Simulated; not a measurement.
CH₈GeOSi (`CO[SiH2][GeH3]`) at its PBE0-D4/def2-TZVP geometry, where that method's forces vanish. Charge 0, multiplicity 1.

```xyz
12

C     0.0061    1.9703   -0.3365
O     0.9580    0.9774   -0.6384
Si    1.0877   -0.4232    0.2158
Ge   -0.8874   -1.7591    0.0814
H     0.1645    2.8112   -1.0133
H    -1.0176    1.6027   -0.4742
H     0.1107    2.3286    0.6943
H     2.2432   -1.1494   -0.3642
H     1.3554   -0.1320    1.6556
H    -2.1090   -1.0323    0.6738
H    -0.6906   -3.0612    0.8787
H    -1.2211   -2.1329   -1.3731
```

Problem. What forces (eV/Å) does PBE-D4/def2-TZVPP give on these atoms? (Estimate.)

Solution. The calculation gave: 
```
C1  -0.166  0.160  0.053
O2   0.336  0.061 -0.394
Si3 -0.045 -0.329  0.183
Ge4  0.065  0.040  0.004
H5   0.026  0.190 -0.143
H6  -0.231 -0.060 -0.022
H7   0.005  0.094  0.226
H8   0.129 -0.069 -0.070
H9   0.035  0.023  0.170
H10 -0.123  0.062  0.056
H11  0.009 -0.130  0.076
H12 -0.040 -0.042 -0.138
```

Wall-clock times of runs on this molecule (12 atoms): PBE-D4/def2-TZVPP single point, 2.8 s; PBE0-D4/def2-TZVPP single point, 3.7 s; PBE0-D4/def2-TZVP relaxation, 44 s; PBE0-D4/def2-TZVP vibrational analysis, 2.8 min. They ran on 4 threads of Arm Neoverse V1. The hosts were shared, and the program was a development build.
